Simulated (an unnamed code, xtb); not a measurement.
Ranking isomers of C2H8OSSi

3 gas-phase structures of C2H8OSSi, from a drawn sample of its isomers (lower ones may exist). Each was relaxed with GFN2-xTB; where two conformers were screened, the lower at r2SCAN-D4/def2-SVP is listed:

A. `[SiH3]OCCS`, a singlet
B. `CO[SiH2]SC`, a singlet
C. `CC[Si@H](O)S`, a singlet

**Question.** Make a reasoned guess at their ranking by r2SCAN-D4/def2-SVP single-point energy.

**Answer.** Calculated order at r2SCAN-D4/def2-SVP: C (0.0), B (26.3), A (45.6) kcal/mol.

Energies above the lowest of each column, in kcal/mol; the last columns are at PBE-D3(BJ)/def2-SVP geometries and were run for some of them only (a dash: not run or not comparable):

```csv
structure,GFN2-xTB,HF/STO-3G,r2SCAN-D4/def2-SVP,PBE-D3(BJ)/def2-SVP,CCSD(T)/def2-SVP + ΔMP2/def2-TZVPP
C,0.0,0.0,0.0,0.0,0.0
B,1.5,7.5,26.3,24.6,26.9
A,12.8,27.9,45.6,–,–
```

Every level run on C puts it lowest or level with the lowest. Some further structures that were screened fall inside this span and aren't listed. Flexible structures stand in one conformer each, not always the lowest. Frequencies (GFN2-xTB) were run for B, C alone. ΔMP2 is the change of the MP2 energy from the smaller to the larger basis.

Programs: unnamed code, xtb 6.7.1.

Wall-clock times with 13 atoms in the input: unnamed code (12 runs), 0.33 to 32 s each. They ran on 2 threads of Intel Xeon at 2.7 GHz. Each time covers all that its run computed. The hosts were shared, so the times are rough. The unnamed code was a development build.
